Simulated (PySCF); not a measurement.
Order these species by their calculated properties.

Each SMILES stands for a single optimised conformer of the isolated species, non-relativistic unless stated; the electronic structure was computed with PySCF and density fitting.

Dipoles, sizes and rotational constants follow the conformer. The torsions of the flexible species, by atom-mapped SMILES:
- `[CH2:1]=[CH:2][Si:3]1([S:4][CH3:5])[CH2:6][CH2:7][CH2:8]1`: C1–C2–Si3–S4 -105°, C2–Si3–S4–C5 51°
- `[CH3:1][SiH:2]([CH3:3])[n:4]1[cH:5][cH:6][c:7]([C:8]#[N:9])[n:10]1`: C1–Si2–N4–C5 -120°
- `[F:1][C:2]([F:3])([F:4])[C:5]([F:6])([F:7])/[CH:8]=[CH:9]\[SiH3:10]`: F1–C2–C5–F6 -66°, C2–C5–C8–C9 -99°
- `[CH3:1][O:2][SiH:3]([O:4][CH3:5])[N:6]([SiH3:7])[SiH3:8]`: C1–O2–Si3–O4 173°, O2–Si3–O4–C5 166°, O2–Si3–N6–Si7 149°
- `[CH3:1]/[C:2]([C:3]#[N:4])=[N:5]/[SiH2:6][CH2:7][CH2:8][C:9]#[N:10]`: C2–N5–Si6–C7 108°, N5–Si6–C7–C8 35°, Si6–C7–C8–C9 -71°
- `[O:1]=[C:2]([O:3][SiH3:4])[C:5](=[O:6])[O:7][CH:8]1[CH2:9][CH2:10]1`: O1–C2–O3–Si4 2°, O1–C2–C5–O6 -152°, C2–C5–O7–C8 -178°, C5–O7–C8–C9 -147°
- `[CH3:1][c:2]1[o:3][cH:4][c:5]([Si:6]([CH3:7])([CH3:8])[CH3:9])[p:10]1`: C4–C5–Si6–C7 -115°
- `[CH3:1][O:2][C:3](=[O:4])[C@H:5]([CH3:6])[O:7][SiH3:8]`: C1–O2–C3–O4 -1°, O2–C3–C5–C6 -74°, C3–C5–O7–Si8 24°

The conformers of `C=P1(CC)CCSCC1`, `CC(C)P1CCSCC1` and `O=[P@]1(C2CC2)CC=C([SiH3])C1` aren't listed.

(1) Rank by HOMO–LUMO gap, lowest first (PBE0/pcSseg-1 at GFN2-xTB geometries).
A. `C=C[Si]1(SC)CCC1`
B. `FC(F)(F)C(/C=C\[SiH3])(F)F`
C. `C/C(C#N)=N/[SiH2]CCC#N`
D. `C=P1(CC)CCSCC1`
E. `CC(C)P1CCSCC1`
F. `C[SiH](C)n1ccc(C#N)n1`
G. `O([SiH](N([SiH3])[SiH3])OC)C`

(2) Give the two extremes of that set in kcal/mol.

(3) Rank by smallest rotational constant, highest first (GFN2-xTB).
A. `Cc1occ([Si](C)(C)C)p1`
B. `FC(F)(F)C(F)(F)/C=C\[SiH3]`
C. `C([Si]1(SC)CCC1)=C`
D. `O=C(O[SiH3])C(=O)OC1CC1`

(4) By how much do the two ends of that ranking differ?

(5) Rank by HOMO energy, highest first (PBE0/pcSseg-1 at GFN2-xTB geometries).
A. `S1CCP(CC1)C(C)C`
B. `C=P1(CC)CCSCC1`
C. `FC(F)(F)C(F)(F)/C=C\[SiH3]`
D. `O=C(O[SiH3])C(=O)OC1CC1`
E. `N#Cc1nn(cc1)[SiH](C)C`
F. `O=[P@]1(C2CC2)CC=C([SiH3])C1`

(6) Rank by dipole moment, lowest first (PBE0/pcSseg-1 at GFN2-xTB geometries).
A. `CO[SiH](OC)N([SiH3])[SiH3]`
B. `[SiH2](/N=C(\C#N)C)CCC#N`
C. `FC(F)(F)C(F)(F)/C=C\[SiH3]`
D. `COC(=O)[C@H](C)O[SiH3]`
E. `C=C[Si]1(SC)CCC1`
F. `C[SiH](C)n1ccc(C#N)n1`

(7) By how much do the two ends of that ranking differ?

Answers

(1) C (5.57 eV), A (6.02 eV), D (6.37 eV), F (6.93 eV), E (7.18 eV), B (7.30 eV), G (7.81 eV).

(2) `C/C(C#N)=N/[SiH2]CCC#N`: 128 kcal/mol; `CO[SiH](OC)N([SiH3])[SiH3]`: 180 kcal/mol.

(3) C (0.858 GHz), B (0.745 GHz), A (0.511 GHz), D (0.451 GHz).

(4) By 0.407 GHz, between `C=C[Si]1(SC)CCC1` and `O=C(O[SiH3])C(=O)OC1CC1`.

(5) B (-5.27 eV), A (-6.32 eV), F (-7.46 eV), E (-7.80 eV), D (-7.97 eV), C (-8.73 eV).

(6) A (1.44 D), E (2.00 D), C (2.17 D), D (3.51 D), B (4.03 D), F (6.40 D).

(7) By 4.96 D, between `C[SiH](C)n1ccc(C#N)n1` and `CO[SiH](OC)N([SiH3])[SiH3]`.

Timing: 11 timed runs behind this (PBE0/pcSseg-1 NMR shielding; inputs of 15 to 24 atoms) took 24 s to 3.1 min of wall time each (median 60 s), on one thread of various Arm Neoverse and Intel Xeon processors (where recorded). Some hosts were shared with other jobs, which can slow a run.
